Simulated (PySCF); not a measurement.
C7H12FNSi.
Numbering: `[CH3:1][C@@:2]1([F:3])[CH2:4][CH2:5][SiH2:6][C@H:7]([C:8]#[N:9])[CH2:10]1` (hydrogens: H11, H12, H13 on C1; H14, H15 on C4; H16, H17 on C5; H18, H19 on Si6; H20 on C7; H21, H22 on C10)

The same species was optimised twice, with GFN2-xTB and with PBE0-D3(BJ)/def2-SVP (PySCF), and the same property calculations (PySCF, gas phase) were run on both structures.

```
    coordinate  GFN2-xTB  PBE0-D3(BJ)/def2-SVP  change
     C7–C8 (Å)     1.431                 1.450  +0.019
    C5–Si6 (Å)     1.901                 1.883  -0.018
     C8≡N9 (Å)     1.145                 1.159  +0.014
     C2–F3 (Å)     1.404                 1.392  -0.012
    C7–C10 (Å)     1.532                 1.539  +0.007
     C1–C2 (Å)     1.524                 1.517  -0.007
    Si6–C7 (Å)     1.923                 1.916  -0.007
     C4–C5 (Å)     1.527                 1.531  +0.004
     C2–C4 (Å)     1.532                 1.529  -0.003
    C2–C10 (Å)     1.532                 1.531  -0.001
 C8–C7–C10 (°)     110.0                 112.3    +2.3
 Si6–C7–C8 (°)     109.5                 110.9    +1.4
 C2–C10–C7 (°)     113.7                 114.7    +1.0
  C2–C4–C5 (°)     114.2                 115.1    +0.9
 C5–Si6–C7 (°)     102.5                 103.4    +0.9
Si6–C7–C10 (°)     110.5                 109.8    -0.7
  C1–C2–F3 (°)     106.2                 106.7    +0.5
  C7–C8–N9 (°)     178.6                 178.1    -0.5
```

Rotational constants: A = 1627, B = 879.3, C = 668.8 MHz (GFN2-xTB) against A = 1627, B = 866.4, C = 660.7 MHz (PBE0-D3(BJ)/def2-SVP). Point groups within 0.08 Å: C1 and C1.

On the GFN2-xTB structure: HOMO (eV) -8.43 [PBE0/pcSseg-1]; LUMO (eV) 0.35 [PBE0/pcSseg-1]; dipole (D) 4.69 [PBE0/pcSseg-1]; GIAO shielding of C1 (ppm) 163.1 [PBE0/pcSseg-1]; GIAO shielding of C2 (ppm) 90.0 [PBE0/pcSseg-1]; GIAO shielding of F3 (ppm) 329.2 [PBE0/pcSseg-1]; GIAO shielding of C4 (ppm) 148.7 [PBE0/pcSseg-1]; GIAO shielding of C5 (ppm) 178.8 [PBE0/pcSseg-1]; GIAO shielding of Si6 (ppm) 391.5 [PBE0/pcSseg-1]; GIAO shielding of C7 (ppm) 178.2 [PBE0/pcSseg-1]; GIAO shielding of C8 (ppm) 61.7 [PBE0/pcSseg-1].

What do these properties become on the PBE0-D3(BJ)/def2-SVP structure?

```csv
property,level,on GFN2-xTB,on PBE0-D3(BJ)/def2-SVP,change
HOMO (eV),PBE0/pcSseg-1,-8.43,-8.44,-0.01
LUMO (eV),PBE0/pcSseg-1,0.35,0.32,-0.03
dipole (D),PBE0/pcSseg-1,4.69,4.81,+0.12
"energy, GFN2-xTB geometry as zero (kcal/mol)",PBE0/pcSseg-1,0.0,-1.2,-1.2
GIAO shielding of C1 (ppm),PBE0/pcSseg-1,163.1,161.3,-1.8
GIAO shielding of C2 (ppm),PBE0/pcSseg-1,90.0,92.5,+2.5
GIAO shielding of F3 (ppm),PBE0/pcSseg-1,329.2,330.8,+1.6
GIAO shielding of C4 (ppm),PBE0/pcSseg-1,148.7,147.6,-1.1
GIAO shielding of C5 (ppm),PBE0/pcSseg-1,178.8,178.2,-0.6
GIAO shielding of Si6 (ppm),PBE0/pcSseg-1,391.5,387.4,-4.1
GIAO shielding of C7 (ppm),PBE0/pcSseg-1,178.2,175.0,-3.2
GIAO shielding of C8 (ppm),PBE0/pcSseg-1,61.7,59.6,-2.1
```

The heavy atoms differ by 0.035 Å rms after alignment. Among bonds between heavy atoms C5–Si6 and C7–C8 change most and about equally (-0.018 to +0.019 Å). Changes are differences of the printed values. Neither structure is proved a minimum here.

Wall times with 22 atoms in the input: PBE0/pcSseg-1 NMR shielding (2 runs), 60 to 94 s each; PBE0-D3(BJ)/def2-SVP geometry optimisation, 5 min. They ran on one thread (processor not recorded). Each time covers all that its run computed.
